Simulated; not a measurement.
Intended: C₃H₁₀O₃Sn, triplet, at the geometry of the source list (a higher spin typed on purpose: for a closed-shell molecule this is an excited state) (all electrons, no relativity), WB97X/STO-3G run with an electronic-structure code.

The input:
Input:
```yaml
crystal:
  periodic: [false, false, false]
  atoms:
    - {symbol: C, position_ang: [-1.06780000, -1.50970000, -0.60420000]}
    - {symbol: C, position_ang: [-1.05330000, -0.20420000, 0.15260000]}
    - {symbol: C, position_ang: [-1.64180000, 0.94380000, -0.63140000]}
    - {symbol: Sn, position_ang: [1.05710000, 0.27300000, 0.71610000]}
    - {symbol: O, position_ang: [2.25900000, -0.03880000, -0.85760000]}
    - {symbol: O, position_ang: [1.84290000, -0.86720000, 2.13940000]}
    - {symbol: O, position_ang: [1.48370000, 2.14480000, 1.24820000]}
    - {symbol: H, position_ang: [-0.51280000, -1.42520000, -1.53370000]}
    - {symbol: H, position_ang: [-0.63560000, -2.31580000, -0.01500000]}
    - {symbol: H, position_ang: [-2.09830000, -1.77410000, -0.84040000]}
    - {symbol: H, position_ang: [-1.54900000, -0.30860000, 1.12010000]}
    - {symbol: H, position_ang: [-2.69330000, 0.73690000, -0.82900000]}
    - {symbol: H, position_ang: [-1.13410000, 1.06360000, -1.58610000]}
    - {symbol: H, position_ang: [-1.57950000, 1.87960000, -0.07820000]}
    - {symbol: H, position_ang: [3.17060000, 0.20830000, -0.71270000]}
    - {symbol: H, position_ang: [2.45990000, -1.52100000, 1.80480000]}
    - {symbol: H, position_ang: [1.69250000, 2.71460000, 0.50700000]}
basis:
  gaussian:
    orbitals: STO-3G
hamiltonian:
  xc: {name: wB97X}
```

Output, abridged:

```
Functional definition: wB97X
939 factors; integrals over basis functions are off by at most 4.3e-5 eV
277 factors; integrals over basis functions are off by at most 1.3e-6 eV
mean field evaluation 1: about -171614.4437 eV, gradient 3.4e1 eV
mean field evaluation 2: about -171617.8395 eV, gradient 2.0e1 eV
mean field evaluation 4: about -171619.1192 eV, gradient 1.1e0 eV
mean field evaluation 8: about -171618.9809 eV, gradient 2.2e-2 eV
mean field -171618.98094223 eV, -6306.8812221035 hartree, gradient 3.5e-5 eV, S^2 0.000000; 0 other end points of the search recorded, 0 dependent functions left out
reference -171618.98091642 eV, -6306.8812211550 hartree; 51, 51 occupied and 16, 16 virtual orbitals, 939 factors
Total energy: -171618.98091642 eV, -6306.8812211550 hartree
```

What went wrong, and how is it mended?

The magnetization block was left out for an open shell. The run ends without an error, but with the wrong result: -6306.88122 Eh against -6306.66467 Eh for the correct input (-135.9 kcal/mol). Signs: <S^2> 0.00 in place of 2.02. Mend: spin_polarized with the unpaired electrons.
```diff
   xc: {name: wB97X}
+magnetization: {spin_polarized: true, initial_magnetization: 2}
```
